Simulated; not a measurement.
Polarisability of the seaborgium ion Sg+, [Rn] 5f14 6d3 7s2, at imaginary frequency. All-electron calculation, scalar-relativistic Kohn-Sham, exchange-only LDA, spin-polarised, spherical densities, finite nucleus; open shells are filled with parallel spins first (spin-orbit coupling, left out, can overturn this in heavy ions); Fermi nuclear charge, rms radius 5.97 fm (estimated from 0.836 A^(1/3) + 0.57 fm). Program: a radial shooting solver on a logarithmic mesh with Libxc functionals. Response by self-consistent Sternheimer equations with the Hartree and adiabatic exchange-only LDA kernel, the relativistic mass of each level held fixed and spin-orbit coupling left out.

w (hartree)  alpha1(iw) (bohr^3)
0.00266                    36.70
0.0143                     36.63
0.0360                     36.24
0.0697                     35.06
0.118                      32.47
0.186                      28.15
0.280                      22.51
0.413                      16.66
0.605                      11.56
0.892                      7.609
1.35                       4.755
2.12                       2.759
3.59                       1.410
6.94                      0.5598
17.5                      0.1276

Static values: alpha1 = 36.70 bohr^3 (5.438 angstrom^3; uncoupled 71.63). C6 = 399.9, triple-dipole C9 = 10050 atomic units. One-pole (London) frequency 4 C6 / (3 alpha1^2) = 0.396 hartree, against 0.430 for minus the highest occupied eigenvalue.

Time and hardware: the calculation behind this took 2.6 s of wall time on one thread (processor not recorded).
